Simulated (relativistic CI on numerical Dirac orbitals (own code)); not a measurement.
**Th LXV: sensitivity of the levels to the model**

Base calculation: Dirac-Coulomb-Breit CI, separate exchange-only KLI orbitals for each configuration, QED by a radiative potential, unscaled Slater integrals.

Configurations in the expansion (outside the closed core [Ne]): 3s2 3p6 3d8, 3s2 3p5 3d9, 3s2 3p4 3d10, 3s 3p6 3d9, 3p6 3d10, 3s 3p5 3d10, 3s2 3p6 3d7 4s, 3s2 3p6 3d7 4p, 3s2 3p4 3d9 4s, 3s2 3p6 3d7 4d, 3s2 3p4 3d9 4p, 3s2 3p5 3d8 4s, 3s2 3p6 3d7 4f, 3s2 3p4 3d9 4d, 3s2 3p5 3d8 4p, 3s 3p5 3d9 4s. Levels of other configurations are missing.

The lowest level and the first level of each name with at least 55 % of one term (blank where a level has no safe partner in the second run):

| Level | Base (eV) | Shift (eV) |
| --- | --- | --- |
| 3s2 3p6 3d8 3F_4 | 0.00 | 0.00 |
| 3s2 3p6 3d8 3F_3 | 169.64 | -0.07 |
| 3s2 3p6 3d8 1G_4 | 188.06 | -0.06 |
| 3s2 3p6 3d8 3P_1 | 189.53 | +0.01 |
| 3s2 3p6 3d8 3F_2 | 348.49 | 0.00 |
| 3s2 3p5 3d9 3F°_4 | 643.71 | +0.30 |
| 3s2 3p5 3d9 3D°_3 | 677.50 | +0.99 |
| 3s2 3p5 3d9 1P°_1 | 691.87 | +1.99 |
| 3s2 3p5 3d9 3P°_0 | 843.35 | +1.03 |
| 3s2 3p5 3d9 3F°_3 | 844.95 | +0.58 |
| 3s2 3p4 3d10 3P_2 | 1330.37 | +1.16 |
| 3s2 3p4 3d10 1S_0 | 1358.09 | +1.07 |
| 3s2 3p5 3d9 3F°_2 | 1653.87 | +0.54 |
| 3s 3p6 3d9 3D_3 | 1826.29 |  |
| 3s 3p6 3d9 3D_1 | 2000.16 |  |
| 3s2 3p4 3d10 3P_1 | 2164.13 | -0.07 |
| 3s2 3p4 3d10 1D_2 | 2183.03 | -7.26 |
| 3s 3p5 3d10 3P°_2 | 2471.99 |  |
| 3s 3p5 3d10 1P°_1 | 2518.74 |  |
| 3s2 3p6 3d7 4s 5F_4 | 2850.57 |  |
| 3s2 3p6 3d7 4s 3H_6 | 2869.04 |  |
| 3s2 3p6 3d7 4s 1H_5 | 2871.74 |  |

At this charge energies of transitions that change n are usually good to better than 1 %, and those within a shell (Δn = 0) to a few per cent.

Task: One thing was changed in a second run, which moved the levels as shown. Which?
A. QED terms removed
B. only the first 3 configurations
C. Breit term removed
D. P86 correlation estimate

Result: B. Only the first 3 configurations. With fewer configurations the levels that remain lose their mixing partners.

LS names give the leading component of a level, which can be under half, so a name can repeat, a term be missing and a line seem to break the LS rules.

Run times: of two timed runs behind this, the shorter took 0.17 s of wall time and the longer 1.6 s, on one thread (processor not recorded).
